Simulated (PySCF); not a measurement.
Intended: C2H6NO (SMILES CC(N)=[OH+]), charge +1, singlet, geometry from GFN2-xTB, DF-MP2/cc-pVDZ in PySCF.

The PySCF input:
```python
from pyscf import gto, scf, mp

mol = gto.M(
    atom='''
O     0.31859723    1.28234604    0.05551789
C     0.04598869    0.03047976   -0.00554695
N     0.97130854   -0.89086621   -0.03924743
C    -1.38335363   -0.33003445   -0.02103909
H     0.72828983   -1.87241852   -0.08436555
H    -1.96037592    0.45421182   -0.50831116
H    -1.56360514   -1.28823039   -0.49966096
H    -1.74648276   -0.38863017    1.00821425
H     1.96303337   -0.67815473   -0.01499862
H     1.25539266    1.54784533    0.08922707
''',
    basis='cc-pvdz',
    charge=1,
    verbose=3,
)

mf = scf.RHF(mol)
mf = mf.density_fit(auxbasis='def2-universal-jkfit')
mf.kernel()

pt = mp.MP2(mf, frozen=[1, 2, 3, 4])
pt.kernel()
print('E(MP2) = %.10f' % pt.e_tot)
```

Output, abridged:

```
converged SCF energy = -208.346344818778
E(DFRMP2) = -208.904271761771  E_corr = -0.557926942993074
E(SCS-DFRMP2) = -208.892130079372  E_corr = -0.54578526059483
E(MP2) = -208.9042717618
```

**Question.** Why isn't this the intended calculation, and what should change?

**Answer.** The frozen orbitals were listed from 1, but PySCF counts from 0. The run ends without an error, but with the wrong result: -208.90427 Eh against -208.96089 Eh for the correct input (35.53 kcal/mol). Signs: MP2 correlation energy -0.5579 Eh in place of -0.6145 Eh. Mend: frozen=4.
```diff
-pt = mp.MP2(mf, frozen=[1, 2, 3, 4])
+pt = mp.MP2(mf, frozen=4)
 pt.kernel()
```
